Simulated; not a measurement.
Results of a calculation; reference values are marked as such.
The terbium ion Tb2+, 63 electrons, occupied as [Kr] 4d10 4f9 5s2 5p4 6s2 (not the ground configuration). Level of theory: scalar-relativistic Kohn-Sham, OLYP, spin-polarised, spherical densities, finite nucleus; open shells are filled with parallel spins first (spin-orbit coupling, left out, can overturn this in heavy ions); Fermi nuclear charge, rms radius 5.06 fm (a radial shooting solver on a logarithmic mesh with Libxc functionals).

Radial electron density D(r) = 4 pi r^2 rho(r):

| r (bohr) | D(r) (e/bohr) | spin D(r) |
|---|---|---|
| 0.002211 | 15.18 | 0.0000574 |
| 0.002973 | 23.15 | 0.000125 |
| 0.00403 | 34.43 | 0.000297 |
| 0.005461 | 48.79 | 0.000741 |
| 0.007342 | 64.36 | 0.00184 |
| 0.009951 | 78.67 | 0.00462 |
| 0.01349 | 86.50 | 0.0112 |
| 0.01813 | 84.99 | 0.0245 |
| 0.02457 | 78.23 | 0.0489 |
| 0.0333 | 79.01 | 0.0812 |
| 0.04478 | 95.60 | 0.0998 |
| 0.06068 | 114.4 | 0.0701 |
| 0.08224 | 108.1 | 0.00563 |
| 0.1106 | 88.65 | 0.0584 |
| 0.1499 | 94.35 | 0.400 |
| 0.2031 | 100.00 | 1.03 |
| 0.2731 | 65.17 | 2.29 |
| 0.3701 | 44.03 | 4.71 |
| 0.4975 | 52.56 | 6.31 |
| 0.6743 | 39.29 | 5.57 |
| 0.9139 | 19.09 | 4.60 |
| 1.229 | 10.77 | 3.82 |
| 1.665 | 5.218 | 2.07 |
| 2.257 | 1.897 | 0.561 |
| 3.034 | 1.053 | 0.0511 |
| 4.112 | 0.4299 | -0.0147 |
| 5.573 | 0.07033 | -0.00407 |
| 7.493 | 0.003450 | -0.000295 |

D(r) has 4 maxima, at r = 0.0148, 0.0663, 0.185, 0.506 bohr, and minima at 0.0284, 0.122, 0.361 bohr, inside which lie 1.93, 11.17, 29.38 electrons.

The run behind this took 0.26 s on one thread of Arm Neoverse V2. The host was shared, so the time is rough.
